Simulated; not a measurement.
Effect of the nuclear size on neutral oganesson, [Rn] 5f14 6d10 7s2 7p6. All-electron calculation, Dirac Kohn-Sham, BLYP, spin-unpolarised, spherical densities, finite nucleus; Fermi nuclear charge, rms radius 6.14 fm. Program: a radial shooting solver on a logarithmic mesh with Libxc functionals. The rms radius is varied about that value; shifts are against it.

\begin{tabular}{lrrrrrrrrr}
rms radius (fm) & total energy shift (eV) & density at nucleus (e/bohr^3) & 1s1/2 shift (meV) & 2s1/2 shift (meV) & 6s1/2 shift (meV) & 6p1/2 shift (meV) & 7s1/2 shift (meV) & 7p1/2 shift (meV) & 7p3/2 shift (meV) \\ \hline
4.9327 & -1870 & 7.716e+07 & -640000 & -148000 & -858 & -166 & -150 & -20.2 & 5.68 \\
5.8959 & -370 & 6.371e+07 & -127000 & -29200 & -169 & -33.1 & -29.6 & -4.02 & 1.13 \\
6.1352 & 0 & 6.104e+07 & 0.000 & 0.000 & 0.000 & 0.000 & 0.000 & 0.000 & 0.000 \\
6.491 & 548 & 5.745e+07 & 188000 & 43200 & 251 & 49.1 & 43.8 & 5.97 & -1.68 \\
6.8898 & 1160 & 5.388e+07 & 398000 & 91300 & 530 & 104 & 92.7 & 12.7 & -3.56 \\
\end{tabular}

Slopes of the eigenvalues against <r^2> in GHz/fm^2, as finite differences over the two radii next to the reference (eigenvalue slopes, not the field-shift constants of lines): 1s1/2 1.03e+07, 2s1/2 2370000, 6s1/2 13800, 6p1/2 2700, 7s1/2 2410, 7p1/2 328, 7p3/2 -92.1.

Run times: 5 timed runs behind this took 0.18 to 0.19 s of wall time each (median 0.18 s), on one thread (processor not recorded).
